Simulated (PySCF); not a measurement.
Intended: ClCu, charge +1, doublet, geometry from GFN2-xTB (such geometries of metal compounds can be far from the true shape) (the multiplicity is a formal guess), PySCF with HF/def2-SVP.

PySCF was given this input:
```python
from pyscf import gto, scf

mol = gto.M(
    atom='''
Cu   -0.00000000   -0.00000000
Cl    0.00000000    0.00000000    1.36478711
''',
    basis='def2-svp',
    charge=1,
    spin=1,
    verbose=4,
)

mf = scf.UHF(mol)
mf.kernel()
```

It wrote (shortened):

```
Traceback (most recent call last):
  File "input.py", line 3, in <module>
    mol = gto.M(
          ^^^^^^
  File "site-packages/pyscf/gto/mole.py", line 119, in M
  File "site-packages/pyscf/gto/mole.py", line 2558, in build
  File "site-packages/pyscf/gto/mole.py", line 392, in format_atom
  File "site-packages/pyscf/gto/mole.py", line 4028, in from_zmatrix
ValueError: Zmatrix format error at L1 Cl    0.00000000    0.00000000    1.36478711
```

Problem. Why isn't this the intended calculation, and what should change?

Solution. The z coordinate of atom 1 was lost. The program stops before any SCF cycle: `ValueError: Zmatrix format error at L1 Cl    0.00000000    0.00000000    1.36478711`. Mend: give three coordinates.
```diff
     atom='''
-Cu   -0.00000000   -0.00000000
-Cl    0.00000000    0.00000000    1.36478711
+Cu   -0.000000   -0.000000   -0.800048
+Cl    0.000000    0.000000    1.364787
 ''',
```
The mended run converges to -2097.75747 Eh. This is not the lowest UHF solution: on the way the SCF passed through a lower energy, -2097.76249 Eh at cycle 6, so run a stability analysis before using the value.
